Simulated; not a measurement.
Results of a calculation; reference values are marked as such.
Task: Ionisation of Ac2+, [Rn] 7s1, to Ac3+, [Rn], under several functionals. Scalar-relativistic Kohn-Sham, spin-unpolarised, spherical densities, finite nucleus; a radial shooting solver on a logarithmic mesh with Libxc functionals. The NIST Atomic Spectra Database gives 17.44 eV (semi-empirical). Rank these functionals by the error of their Delta-SCF ionisation energy: HCTH/407; B86b exchange with PBE correlation; OLYP; BP86; PW91; RPBE; MS2 meta-GGA; SOGGA; exchange-only r2SCAN.

Result: From best to worst: OLYP 17.412 eV (-0.024); RPBE 17.464 eV (+0.028); B86b exchange with PBE correlation 17.517 eV (+0.081); SOGGA 17.347 eV (-0.089); BP86 17.558 eV (+0.122); PW91 17.577 eV (+0.141); HCTH/407 17.735 eV (+0.299); MS2 meta-GGA 16.997 eV (-0.439); exchange-only r2SCAN 15.854 eV (-1.582). Spin polarisation and multiplet splitting are left out, so open shells lie too high by an amount that depends on their filling.

Beside tabulated values, note that spin-unpolarised runs miss the spin-polarisation part of the exchange energy of open shells, and scalar-relativistic runs lack spin-orbit coupling.

Time and hardware: 18 timed runs behind this took 0.11 to 0.17 s of wall time each (median 0.15 s), on one thread (processor not recorded).
